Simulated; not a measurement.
```yaml
crystal:
  periodic: [false, false, false]
  atoms:
    - {symbol: Cu, position_ang: [-0.000152, -0.000199, 0.000012]}
    - {symbol: C, position_ang: [-0.003427, -0.013904, 1.928118]}
    - {symbol: H, position_ang: [-0.443384, 0.910853, 2.317131]}
    - {symbol: H, position_ang: [1.018824, -0.099842, 2.312423]}
    - {symbol: H, position_ang: [-0.587560, -0.860739, 2.304559]}
    - {symbol: C, position_ang: [0.003358, 0.013819, -1.928099]}
    - {symbol: H, position_ang: [-1.022112, 0.019936, -2.313364]}
    - {symbol: H, position_ang: [0.514402, -0.873674, -2.317012]}
    - {symbol: H, position_ang: [0.520041, 0.903769, -2.303757]}
basis:
  gaussian: {orbitals: def2-TZVP, initial_orbitals: start.molden}
magnetization: {spin_polarized: true, initial_magnetization: 1}
hamiltonian: {xc: pbe}
correlation: {method: rpa, frozen_orbitals: {C: 1, Cu: 9, H: 0}}
scf: {omitted_lower_state_checks: [starts]}
```

The file start.molden holds the orbitals of an earlier run on this structure, at another level or in another basis.

```sh
$ dft run in.yaml --threads 4 --pin off --events-out ev --progress --plain --max-ram 3916MiB
```

Shortened log:

```
Functional definition: PBE
1177 factors; integrals over basis functions are off by at most 9.1e-4 eV
mean field evaluation 1: about -46801.9107 eV, gradient 6.6e0 eV
mean field evaluation 2: about -46802.1310 eV, gradient 4.3e-1 eV
mean field evaluation 4: about -46802.1293 eV, gradient 1.2e-2 eV
mean field evaluation 8: about -46802.1293 eV, gradient 3.0e-6 eV
mean field -46802.12926007 eV, -1719.9465266851 hartree, gradient 3.0e-6 eV, S^2 0.751251; 0 other end points of the search recorded, 0 dependent functions left out
11 core orbitals not correlated: weight in the atoms' cores, before any rotation towards them, 1.000 or more for the frozen orbitals, at most 0.000 for the correlated occupied ones
reference -46750.33116617 eV, -1718.0429818442 hartree; 13, 12 occupied and 119, 120 virtual orbitals, 1177 factors
Error: the energy between an occupied orbital and the lowest state that it is excited into in its spin channel is -0.3563 eV and must be positive: a state without a gap has no random-phase energy
```

(1) Can the result of this run be used?

## Answers

(1) No. The run stopped with an error. The reference has no gap: an occupied orbital lies above an empty one, and the correlation energy can't be formed.

Time and hardware: the run behind this (9 atoms in its input) lasted 2.5 s of wall time on 4 threads of Arm Neoverse V1. The host was shared, so the time is rough. The program was a development build.
